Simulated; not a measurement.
All-electron atom: Pt IV in [Xe] 4f14 5d7.

Calculated with a radial shooting solver on a logarithmic mesh with Libxc functionals: scalar-relativistic Kohn-Sham, LDA (Slater exchange, Perdew-Wang correlation), spin-unpolarised, spherical densities, finite nucleus; Fermi nuclear charge, rms radius 5.427 fm.

Energy parts (eV):
part                       energy
total                  -500611.32
kinetic                 557890.01
electron-nucleus      -1241349.98
Hartree                 192174.71
exchange-correlation     -9326.06

Orbitals (lengths in bohr, moments of r in powers of bohr; r(max) is where P^2 peaks; r(90%) holds 90 % of the orbital's charge):
[
 {"orbital": "1s", "occ.": "2", "eigenvalue (eV)": "-78368.91", "r(max)": "0.01063", "r(90%)": "0.0313", "<r^4>": "4.530e-07", "<r^2>": "0.0004067"},
 {"orbital": "2s", "occ.": "2", "eigenvalue (eV)": "-13799.30", "r(max)": "0.06128", "r(90%)": "0.112", "<r^4>": "0.00006673", "<r^2>": "0.006210"},
 {"orbital": "2p", "occ.": "6", "eigenvalue (eV)": "-11973.04", "r(max)": "0.05060", "r(90%)": "0.106", "<r^4>": "0.00005369", "<r^2>": "0.005204"},
 {"orbital": "3s", "occ.": "2", "eigenvalue (eV)": "-3268.333", "r(max)": "0.1728", "r(90%)": "0.275", "<r^4>": "0.002422", "<r^2>": "0.04011"},
 {"orbital": "3p", "occ.": "6", "eigenvalue (eV)": "-2736.227", "r(max)": "0.1718", "r(90%)": "0.282", "<r^4>": "0.002646", "<r^2>": "0.04110"},
 {"orbital": "3d", "occ.": "10", "eigenvalue (eV)": "-2156.953", "r(max)": "0.1398", "r(90%)": "0.264", "<r^4>": "0.002034", "<r^2>": "0.03403"},
 {"orbital": "4s", "occ.": "2", "eigenvalue (eV)": "-729.5761", "r(max)": "0.3900", "r(90%)": "0.596", "<r^4>": "0.05485", "<r^2>": "0.1948"},
 {"orbital": "4p", "occ.": "6", "eigenvalue (eV)": "-554.9219", "r(max)": "0.4101", "r(90%)": "0.642", "<r^4>": "0.07326", "<r^2>": "0.2223"},
 {"orbital": "4d", "occ.": "10", "eigenvalue (eV)": "-342.4188", "r(max)": "0.4182", "r(90%)": "0.700", "<r^4>": "0.1025", "<r^2>": "0.2537"},
 {"orbital": "4f", "occ.": "14", "eigenvalue (eV)": "-106.1041", "r(max)": "0.3843", "r(90%)": "0.832", "<r^4>": "0.2188", "<r^2>": "0.3237"},
 {"orbital": "5s", "occ.": "2", "eigenvalue (eV)": "-137.3830", "r(max)": "0.8673", "r(90%)": "1.36", "<r^4>": "1.475", "<r^2>": "1.008"},
 {"orbital": "5p", "occ.": "6", "eigenvalue (eV)": "-91.1543", "r(max)": "0.9739", "r(90%)": "1.58", "<r^4>": "2.722", "<r^2>": "1.346"},
 {"orbital": "5d", "occ.": "7", "eigenvalue (eV)": "-39.0650", "r(max)": "1.227", "r(90%)": "2.25", "<r^4>": "10.97", "<r^2>": "2.561"}
]

The highest occupied level is 5d at -39.065 eV. The density falls to 0.001 e/bohr^3 at r = 3.33 bohr. The electron density at the nucleus is 2.107e+06 e/bohr^3 (large components only). Summed over all electrons, <r^2> = 37.53 bohr^2, which gives a Langevin (diamagnetic) susceptibility term of -29.7 x 10^-6 cm^3/mol. For comparison, the ionisation energy in NIST's Atomic Spectra Database is 43 eV (theoretical). In exact Kohn-Sham theory the highest level is minus the ionisation energy, but local and semilocal functionals leave it too shallow, through self-interaction and a potential that decays too fast; potentials with the right tail come closer.

Beside tabulated values, note that spin-unpolarised runs miss the spin-polarisation part of the exchange energy of open shells.

The calculation behind this took 0.11 s of wall time on one thread (processor not recorded).
